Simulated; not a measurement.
Results of a calculation; reference values are marked as such.
Task: All-electron atom: Cm2+ in [Rn] 5f8. Code: a radial shooting solver on a logarithmic mesh with Libxc functionals. Model: scalar-relativistic Kohn-Sham, PBE, spin-polarised, spherical densities, finite nucleus; open shells are filled with parallel spins first (spin-orbit coupling, left out, can overturn this in heavy ions); Fermi nuclear charge, rms radius 5.8153 fm. Some entries of the table are withheld. Estimate them.

orbital,occ.,eigenvalue (eV),r(max) (bohr)
1s down,1,-128711.2,0.007511
1s up,1,-128711.2,0.007511
2s up,1,-24478.22,0.04519
2s down,1,-24478.20,0.04519
2p up,3,-20034.45,0.03909
2p down,3,-20034.43,0.03909
3s up,1,-6274.582,0.1283
3s down,1,-6273.912,0.1282
3p up,3,-5052.963,0.1321
3p down,3,-5052.257,0.1321
3d up,5,-4058.668,0.1082
3d down,5,-4058.116,0.1082
4s up,1,-1647.372,0.2849
4s down,1,-1646.945,0.2849
4p up,3,-1248.787,0.3065
4p down,3,-1248.436,0.3065
4d up,5,-870.6652,0.3092
4d down,5,-870.2748,0.3092
4f up,7,-478.8002,0.2663
4f down,7,-478.1652,0.2664
5s up,1,-382.6817,0.5858
5s down,1,-380.5749,0.5850
5p up,3,-257.1893,0.6531
5p down,3,-254.4292,0.6518
5d up,5,-131.2473,0.7328
5d down,5,-127.9002,0.7305
6s up,1,-67.6105,1.237
6s down,1,-64.3706,1.242
6p up,3,(1),1.493
6p down,3,(2),1.509
5f up,7,-18.0987,0.9266
5f down,1,-14.8086,0.9254

Result: 
(1) 6p up eigenvalue (eV): -38.0932
(2) 6p down eigenvalue (eV): -35.6996

Timing: the run behind this needed 0.36 s of wall time on one thread (processor not recorded).
